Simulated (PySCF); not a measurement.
C4H12GaN2 (SMILES C[N](C)[Ga+][N](C)C), charge +1, singlet, at a GFN2-xTB geometry (such geometries of metal compounds can be far from the true shape). Base run: DF-PBE0/6-31G (PySCF).

Here is a job for PySCF.
```python
from pyscf import gto, scf, dft

mol = gto.M(
    atom='''
Ga    0.27343493    0.03236448    0.08160748
N    -0.65787079    1.86119598    0.18652640
C    -0.71651635    2.57458547   -1.05897070
C    -0.22157717    2.68359095    1.28181973
H    -1.51506192    3.32024513   -0.97884647
H     0.20462786    3.11933727   -1.30414239
H    -0.97382913    1.88688962   -1.86953912
H     0.71321299    3.22479701    1.08548418
H    -0.99357242    3.43929163    1.46131597
H    -0.12146672    2.07643193    2.18659996
N    -0.04805068   -1.94407077   -0.37881888
C    -0.55150650   -2.73972113    0.70598915
C     1.04315308   -2.57171114   -1.07299602
H    -1.01526015   -3.63438422    0.27628162
H     0.22413679   -3.08595619    1.40166106
H    -1.32222015   -2.18446644    1.24803790
H     1.85349610   -2.90874054   -0.41346612
H     0.65209974   -3.46265504   -1.57558028
H     1.43748614   -1.89443072   -1.83664406
''',
    basis='6-31g',
    charge=1,
    verbose=4,
)

mf = dft.RKS(mol)
mf.xc = 'pbe0'
mf = mf.density_fit(auxbasis='def2-universal-jkfit')
mf.kernel()
```

Each row names what was changed in the base input (with any setting that the change needs).

```csv
change,basis functions,E (Eh),HOMO (eV),HOMO-LUMO gap (eV)
base,105,-2192.71729,-10.73,2.74
basis = jorge-DZP-DKH; relativity = none (without mf = mf.density_fit(auxbasis='def2-universal-jkfit')),193,-2188.68241,-10.87,2.82
basis = ANO-RCC-VDZP; relativity = none (without mf = mf.density_fit(auxbasis='def2-universal-jkfit')),171,-2182.16455,-10.87,2.88
basis = x2c-SVPall; relativity = none (without mf = mf.density_fit(auxbasis='def2-universal-jkfit')),176,-2185.63060,-10.91,2.86
basis = x2c-SVPall; relativity = spin-free X2C (without mf = mf.density_fit(auxbasis='def2-universal-jkfit')),176,-2211.72619,-10.89,2.81
basis = x2c-SVPall; relativity = spin-free X2C; nucleus = Gaussian (with nucmod='G'; without mf = mf.density_fit(auxbasis='def2-universal-jkfit')),176,-2211.71756,-10.89,2.81
basis = ANO-RCC-VDZP; relativity = spin-free X2C; nucleus = Gaussian (with nucmod='G'; without mf = mf.density_fit(auxbasis='def2-universal-jkfit')),171,-2212.34341,-10.85,2.86
basis = jorge-DZP-DKH; relativity = spin-free X2C; nucleus = Gaussian (with nucmod='G'; without mf = mf.density_fit(auxbasis='def2-universal-jkfit')),193,-2212.16548,-10.85,2.79
basis = ANO-RCC-VDZP; relativity = spin-free X2C (without mf = mf.density_fit(auxbasis='def2-universal-jkfit')),171,-2212.35445,-10.85,2.86
basis = jorge-DZP-DKH; relativity = spin-free X2C (without mf = mf.density_fit(auxbasis='def2-universal-jkfit')),193,-2212.17538,-10.85,2.79
```

Total energies compare only within one method and basis.

Basis sets contracted for a relativistic Hamiltonian are a mismatch without it, so the rows without relativity aren't non-relativistic limits. No row has spin-orbit coupling; sets with core potentials leave out the core electrons.
